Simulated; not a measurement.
Reactions of CH$_{9}$BSSi$_{2}$ (`BCS[SiH2][SiH3]`).

Computed with an electronic-structure code on PBE0-D4/def2-TZVP structures; ΔE is electronic, products minus reactants. CCSD(T)/CBS is the MP2 limit (def2-TZVPP, def2-QZVPP) plus CCSD(T) − MP2 in def2-TZVPP, frozen cores. This one scheme is used for every species. Functionals use def2-TZVPP. For Ge outer-core shells are correlated without core-valence functions, which leaves a few kJ/mol of doubt a bond. Scalar relativity is left out up to krypton. Each species was taken in one conformer, which may not be the lowest.

```json
{"reaction": "`BCS[SiH2][SiH3]` + `C[C](=O)[GeH2][F]` → `CC(=O)[SiH2][SiH3]` + `BC[S][GeH2][F]`", "HF/CBS(def2) (eV)": "-0.03", "r2SCAN-D4 (eV)": "0.01", "CCSD/CBS(def2) (eV)": "0.01", "PBE-D4 (eV)": "0.02", "CCSD(T)/CBS(def2) (eV)": "0.01"}
{"reaction": "`BCS[SiH2][SiH3]` + `CC(F)(F)Cl` → `BCS[SiH2]F` + `CC(F)([SiH3])Cl`", "HF/CBS(def2) (eV)": "-1.68", "r2SCAN-D4 (eV)": "-1.47", "CCSD/CBS(def2) (eV)": "-1.68", "PBE-D4 (eV)": "-1.34", "CCSD(T)/CBS(def2) (eV)": "-1.66"}
{"reaction": "`BCS[SiH2][SiH3]` + `CC=N` → `BN=CC` + `CS[SiH2][SiH3]`", "HF/CBS(def2) (eV)": "-1.13", "r2SCAN-D4 (eV)": "-1.37", "CCSD/CBS(def2) (eV)": "-1.18", "PBE-D4 (eV)": "-1.40", "CCSD(T)/CBS(def2) (eV)": "-1.21"}
{"reaction": "`BCS[SiH2][SiH3]` → `B[SiH](S)[SiH2]C`", "HF/CBS(def2) (eV)": "-0.25", "r2SCAN-D4 (eV)": "-0.41", "CCSD/CBS(def2) (eV)": "-0.35", "PBE-D4 (eV)": "-0.41", "CCSD(T)/CBS(def2) (eV)": "-0.35"}
{"reaction": "`BCS[SiH2][SiH3]` + `CBO` → `CBO[SiH2][SiH3]` + `BCS`", "HF/CBS(def2) (eV)": "-0.35", "r2SCAN-D4 (eV)": "-0.09", "CCSD/CBS(def2) (eV)": "-0.16", "PBE-D4 (eV)": "0.02", "CCSD(T)/CBS(def2) (eV)": "-0.12"}
{"reaction": "`BCS[SiH2][SiH3]` + CH₄ → `BCS[SiH2]C` + SiH₄", "HF/CBS(def2) (eV)": "-0.07", "r2SCAN-D4 (eV)": "0.11", "CCSD/CBS(def2) (eV)": "0.04", "PBE-D4 (eV)": "0.19", "CCSD(T)/CBS(def2) (eV)": "0.05"}
{"reaction": "`BCS[SiH2][SiH3]` + `CN1COC1F` → `FC1OCN1[SiH3]` + `BCS[SiH2]C`", "HF/CBS(def2) (eV)": "-1.24", "r2SCAN-D4 (eV)": "-1.07", "CCSD/CBS(def2) (eV)": "-1.14", "PBE-D4 (eV)": "-0.91", "CCSD(T)/CBS(def2) (eV)": "-1.12"}
{"reaction": "`BCS[SiH2][SiH3]` → `BC([SiH3])S[SiH3]`", "HF/CBS(def2) (eV)": "0.01", "r2SCAN-D4 (eV)": "-0.05", "CCSD/CBS(def2) (eV)": "-0.07", "PBE-D4 (eV)": "-0.01", "CCSD(T)/CBS(def2) (eV)": "-0.09"}
{"reaction": "`BCS[SiH2][SiH3]` + `F[SiH2][GeH2][SiH3]` → `[SiH3][SiH2][GeH2][SiH3]` + `BCS[SiH2]F`", "HF/CBS(def2) (eV)": "-0.24", "r2SCAN-D4 (eV)": "-0.28", "CCSD/CBS(def2) (eV)": "-0.27", "PBE-D4 (eV)": "-0.27", "CCSD(T)/CBS(def2) (eV)": "-0.27"}
{"reaction": "`BCS[SiH2][SiH3]` + `O[SiH]([SiH3])S` → `B[SiH](O)[SiH3]` + `[SiH3][SiH2]SCS`", "HF/CBS(def2) (eV)": "1.63", "r2SCAN-D4 (eV)": "1.44", "CCSD/CBS(def2) (eV)": "1.48", "PBE-D4 (eV)": "1.32", "CCSD(T)/CBS(def2) (eV)": "1.45"}
```

Largest T1 diagnostic: 0.015, for `CC(=O)[SiH2][SiH3]`.

Wall times of runs on species here (5 to 14 atoms): PBE-D4/def2-TZVPP single point (25 runs), 0.3 to 4.5 s each on 2 to 4 threads; PBE0-D4/def2-TZVPP single point (25 runs), 0.25 to 6.5 s each on 2 to 4 threads; CCSD(T)/def2-QZVPP single point (2 runs), 4.8 to 12 s each on 2 threads; MP2/def2-QZVPP single point (23 runs), 6.5 to 51 s each on 2 to 4 threads; PBE0-D4/def2-TZVP vibrational analysis (18 runs), 1.7 s to 5 min each on 2 to 4 threads; CCSD(T)/def2-TZVPP single point (25 runs), 0.55 s to 19 min each on 2 to 4 threads. They ran on various AMD EPYC, Arm Neoverse and Intel Xeon processors (where recorded). Some hosts were shared with other jobs. The program was a development build.
